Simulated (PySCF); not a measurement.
How do the members of this family differ from one of them?

PySCF, PBE0/def2-SVPD, density fitting, gas phase; each molecule at its own PBE0-D3(BJ)/def2-SVP geometry, one conformer. Singlet excitations by full TDDFT with frozen cores, triplets by Tamm–Dancoff TDDFT and ionisation energies by ΔSCF, from the lowest of the holes tried. 

Torsions of the conformers computed, which needn't be the lowest (atom-mapped SMILES):
- `[CH2:1]=[C:2]([CH3:3])[BH:4][CH3:5]`: C1–C2–B4–C5 180°
- `[CH3:1][BH:2][CH2:3][SiH3:4]`: C1–B2–C3–Si4 -91°
- `[CH3:1][BH:2][n:3]1[cH:4][cH:5][cH:6][cH:7]1`: C1–B2–N3–C4 -178°
- `[CH3:1][BH:2][CH:3]1[CH2:4][CH2:5]1`: C1–B2–C3–C4 153°
- `[CH3:1][BH:2][C:3]([F:4])=[C:5]([F:6])[F:7]`: C1–B2–C3–F4 1°
- `[CH3:1][BH:2][CH2:3][C:4]([F:5])([F:6])[F:7]`: C1–B2–C3–C4 -175°, B2–C3–C4–F5 179°
- `[CH3:1][BH:2][O:3][CH:4]([F:5])[F:6]`: C1–B2–O3–C4 180°, B2–O3–C4–F5 62°
- `[CH3:1][BH:2][S:3][C:4]([F:5])([F:6])[F:7]`: C1–B2–S3–C4 180°, B2–S3–C4–F5 180°

The conformers of `CBN1CCCC1` aren't listed.

Reference: `C=C(C)BC`, with HOMO energy -7.72 eV, LUMO energy -1.52 eV, lowest singlet excitation 5.32 eV, lowest triplet excitation 3.48 eV, mean polarisability 66.5 au and vertical ionisation energy 9.78 eV.

Changes against it:

```csv
molecule,Δ HOMO energy (eV),Δ LUMO energy (eV),Δ lowest singlet excitation (eV),Δ lowest triplet excitation (eV),Δ mean polarisability (au),Δ vertical ionisation energy (eV)
CBC1CC1,-0.52,+0.94,+0.79,+2.07,-3.6,+0.46
CBCC(F)(F)F,-1.60,+0.26,+0.80,+1.94,-12.3,+1.85
CBOC(F)F,-1.34,+0.93,+1.23,+2.41,-20.8,+1.62
CBN1CCCC1,+0.79,+1.97,+1.00,+1.52,+15.0,-0.99
CBSC(F)(F)F,-0.92,+0.21,+0.98,+1.54,-2.8,+1.03
```

Rows whose labels were lost:

```tsv
row	Δ HOMO energy (eV)	Δ LUMO energy (eV)	Δ lowest singlet excitation (eV)	Δ lowest triplet excitation (eV)	Δ mean polarisability (au)	Δ vertical ionisation energy (eV)
P	-0.90	+0.63	+0.71	+1.91	+2.7	+0.84
Q	-0.16	-0.45	+0.11	-0.16	-9.6	+0.37
R	+1.28	+0.50	-0.88	-0.11	+13.5	-1.39
```

Problem. Which row belongs to which of `CBC[SiH3]`, `CBn1cccc1` and `CBC(F)=C(F)F`?

Solution. P = `CBC[SiH3]`, Q = `CBC(F)=C(F)F` and R = `CBn1cccc1`. P and Q are told apart most clearly by the lowest triplet excitation (+1.91 against -0.16 eV); P and R are told apart most clearly by the vertical ionisation energy (+0.84 against -1.39 eV); Q and R are told apart most clearly by the mean polarisability (-9.6 against +13.5 au); P comes close to the labelled row of `CBC1CC1` in every column.

Problem. Which row has the smallest HOMO–LUMO gap and which the largest, and does the HOMO or the LUMO shift more there?

Solution. Smallest, counted from the reference: R, -0.78 eV (HOMO +1.28, LUMO +0.50), the larger shift being that of the HOMO. Largest: `CBOC(F)F`, +2.27 eV (HOMO -1.34, LUMO +0.93), the larger shift being that of the HOMO.

Problem. Fit a straight line for the change of the mean polarisability against that of the vertical ionisation energy over the labelled rows, and test it on P, Q and R.

Solution. Over the 5 labelled rows the slope is -11 au/eV, the intercept +3.8 au, r = -0.93 and the standard error 5.5 au. P: predicted -5.4, computed +2.7 au; Q: predicted -0.3, computed -9.6 au; R: predicted +19.0, computed +13.5 au. The mean miss is 7.7 au, against 10 au for guessing the labelled rows' mean: the line helps only a little.

Timing: 9 timed runs behind this (TDDFT PBE0/def2-SVPD; inputs of 11 to 19 atoms) took 58 s to 4.4 min of wall time each (median 1.7 min), on one thread of various Arm Neoverse and Intel Xeon processors. The hosts were shared with other jobs, which can slow a run.
